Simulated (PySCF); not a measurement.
**Dipole moment and polarisability of In(NCMe)H3**

Compound: In(NCMe)H3, C₂H₆InN.
Geometry (PBE0-D3(BJ)/def2-SVP, Å), atoms numbered from 1 in this order:
```xyz
10
C2H6InN angstrom
In    -0.0005    0.0059   -2.6744
N     -0.0107    0.0004   -0.2449
C     -0.0046   -0.0015    0.9078
C      0.0028   -0.0042    2.3560
H     -1.0286   -0.0389    2.7347
H      0.4921    0.9070    2.7286
H      0.5508   -0.8828    2.7249
H      1.7319    0.0048   -2.8320
H     -0.8689    1.5031   -2.8466
H     -0.8643   -1.4937   -2.8540
```

Level: CAM-B3LYP/def2-SVPD (PySCF), static field, nuclei fixed, core orbitals frozen in the response. The polarisability tensor in these axes (au):

```
x   67.88 -0.01  0.14
y   -0.01 67.85 -0.02
z    0.14 -0.02 88.68
```

Problem. Give the principal values, the mean and the anisotropy Δα = √{½[(α1 − α2)² + (α2 − α3)² + (α1 − α3)²]}.

Solution. Principal values 67.84, 67.88 and 88.68 au; mean 74.80 au = 11.08 Å³ = 12.33 × 10⁻⁴⁰ C²·m²/J; Δα = 20.82 au (28 % of the mean).

Problem. What is the dipole moment, and where does it point?

Solution. (0.01, -0.01, 7.32) D, 7.32 D in size, pointing from the negative to the positive side. Measured along this direction, the outermost atoms are H10, H9 and H8 at the negative end and H5, H6 and H7 at the positive end.

Problem. What depolarisation ratio follows for Rayleigh scattering of linearly polarised light, taking the static tensor?

Solution. ρ = 3Δα²/(45ᾱ² + 4Δα²) = 1299.9/(251783 + 1733.1) = 0.00513.

Problem. What would n − 1 = 2πNα be for an ideal gas of these molecules at 500 K and 1 atm, electronic part alone?

Solution. N = p/kT = 1.4678 × 10¹⁹ cm⁻³, so n − 1 = 2π × N × 11.08 × 10⁻²⁴ cm³ = 1022 × 10⁻⁶ at long wavelengths, for an ideal gas.

Problem. Find the Langevin capture rate constant for O2+ (31.990 u) meeting this molecule (158.954 u), k = 2.342 × 10⁻⁹ cm³/s × √(α in Å³ / reduced mass in u).

Solution. The reduced mass is 26.63 u, so k = 1.51 × 10⁻⁹ cm³/s. The formula leaves out the permanent dipole, which adds to the capture rate.

Problem. How large is μ²/3kT at 273 K beside α?

Solution. In Gaussian units μ²/3kT = 474.41 Å³ against 11.08 Å³, a ratio of 42.80; the Debye molar polarisation (4π/3)N_A(α + μ²/3kT) is 1224.7 cm³/mol, leaving out the vibrational part.

Geometry: PBE0-D3(BJ)/def2-SVP; no solvent, vibrations or thermal averaging. Atoms past krypton carry effective core potentials; spin–orbit coupling is left out.

These values come from a run that also computed excited states and ΔSCF ions. On one thread, Arm Neoverse V1, shared host, this took 48 s.
